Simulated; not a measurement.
Reactions of C2H4ClFSi2, SMILES `F[SiH2]C#C[SiH2]Cl`.

Program: an electronic-structure code. Geometries: PBE0-D4/def2-TZVP. ΔE: electronic, gas phase. CCSD(T)/CBS is the MP2 limit (def2-TZVPP, def2-QZVPP) plus CCSD(T) − MP2 in def2-TZVPP, frozen cores. This one scheme is used for every species, atoms too. DFT in def2-TZVPP. Open shells (•) are unrestricted, without spin–orbit coupling. Spin–orbit coupling would lower the free atoms: a little for C, Cl, F, Si. Bonds to Ge are less sure, by a few kJ/mol each and by 10 to 20 or more in all where they break to atoms, as the def2 sets lack core-valence functions. Scalar relativity is left out up to krypton. One conformer a species, not always the lowest.

```csv
reaction,CCSD(T)/CBS(def2) (kcal/mol)
`F[SiH2]C#C[SiH2]Cl` + GeH₄ → `F[SiH2]C#[C][GeH3]` + `[SiH3]Cl`,?
`F[SiH2]C#C[SiH2]Cl` + `[SiH3]Cl` → `Cl[SiH2]C#C[SiH2]Cl` + `F[SiH3]`,0.7
`F[SiH2]C#C[SiH2]Cl` + silanol → `O[SiH2][SiH2]Cl` + `C#C[SiH2]F`,10.0
`F[SiH2]C#C[SiH2]Cl` + `CNC(C)C` → `CC(C)N(C)[SiH2]Cl` + `C#C[SiH2]F`,-7.8
`F[SiH2]C#C[SiH2]Cl` + H₂ → `C#C[SiH2]F` + `[SiH3]Cl`,4.1
`F[SiH2]C#C[SiH2]Cl` + `FC[SiH](F)Cl` → `FC[SiH2]F` + `F[SiH](Cl)C#C[SiH2]Cl`,?
`F[SiH2]C#C[SiH2]Cl` + `O[SiH](O)F` → `O[SiH](F)O[SiH2]Cl` + `C#C[SiH2]F`,-20.7
`F[SiH2]C#C[SiH2]Cl` → 2 C• + Cl• + F• + 4 H• + 2 Si•,916.7
`F[SiH2]C#C[SiH2]Cl` + H₂ → `[SiH3]C#C[SiH2]Cl` + H–F,26.3
`F[SiH2]C#C[SiH2]Cl` + HCl → `Cl[SiH2]C#C[SiH2]Cl` + H–F,?
```

Question: Fill in the missing values. (An estimate is asked.)

Answer: the program gave: `F[SiH2]C#C[SiH2]Cl` + GeH₄ → `F[SiH2]C#[C][GeH3]` + `[SiH3]Cl`: +4.3 kcal/mol; `F[SiH2]C#C[SiH2]Cl` + `FC[SiH](F)Cl` → `FC[SiH2]F` + `F[SiH](Cl)C#C[SiH2]Cl`: +1.3 kcal/mol; `F[SiH2]C#C[SiH2]Cl` + HCl → `Cl[SiH2]C#C[SiH2]Cl` + H–F: +8.7 kcal/mol.

Largest T1 diagnostic: 0.012, for `C#C[SiH2]F`.

Wall times of runs on species here (2 to 19 atoms): PBE0-D4/def2-TZVPP single point (20 runs), 0.05 to 8.5 s each on 2 to 4 threads, plus one NVIDIA H100 GPU for 2 of the runs; PBE0-D4/def2-TZVP vibrational analysis (18 runs), 0.15 s to 9 min each on 2 to 4 threads, plus one NVIDIA H100 GPU for one of the runs. They ran on various AMD EPYC, Arm Neoverse and Intel Xeon processors (where recorded). Some hosts and some GPUs were shared, so the times are rough. The program was a development build.
